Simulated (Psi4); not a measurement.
Input for Psi4:
```
memory 2 GB

molecule mol {
-1 1
C     0.003607    0.072759    0.358527
H     0.014130   -0.024556    1.491846
C     0.001972    1.489052   -0.212949
H    -0.878369    2.022651    0.264792
H     0.894098    2.017892    0.247925
C     1.242518   -0.686502   -0.130181
H     1.272518   -0.673301   -1.219109
H     2.148534   -0.203547    0.235865
H     1.247660   -1.730211    0.209644
C    -1.248439   -0.679813   -0.106477
H    -1.299085   -0.666395   -1.194638
H    -1.252717   -1.723497    0.233437
H    -2.144719   -0.192018    0.276719
}

set {
  basis def2-sv(p)
  reference rhf
}

energy('scf')
print_variables()
```

Estimate the nuclear repulsion energy that HF/def2-SV(P) (Psi4 1.11) returns for this input.

126.1859 Eh

Give the number of basis functions at the level HF/def2-SV(P).

74

What total energy does HF/def2-SV(P) give?

-156.4569 Eh

A gas-phase anion may not be bound at this level; its values then depend on the basis.
